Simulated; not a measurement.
The gradient vanishes at this geometry of C2H7FSi, reached from a start meant as C2H7FSi.

```xyz
11

C     -1.4077    -0.7077    -0.0176
C      1.5583     0.1182     0.1311
Si    -0.2247     0.7375    -0.0575
F      1.8318    -0.8116    -0.8873
H     -1.3492    -1.2348     0.9364
H     -2.4383    -0.3785    -0.1599
H     -1.1633    -1.4152    -0.8116
H     -0.3354     1.4740    -1.3362
H     -0.4798     1.6770     1.0614
H      1.7173    -0.3842     1.0894
H      2.2913     0.9252     0.0519
```
Charge 0, spin multiplicity 1.

Problem. Is this stationary point a minimum or a saddle point for frozen-core MP2/def2-TZVP, restricted? Give the evidence from the Hessian.

Solution. Minimum. Vibrational wavenumbers (cm⁻¹): 89, 146, 182, 279, 491, 600, 640, 700, 775, 856, 894, 931, 976, 1045, 1259, 1296, 1335, 1475, 1478, 1493, 2270, 2288, 3070, 3071, 3134, 3168, 3171. Another start of this set ends 209.0 kJ/mol lower at this level (the intended structure, SMILES CC[SiH2]F; C1).
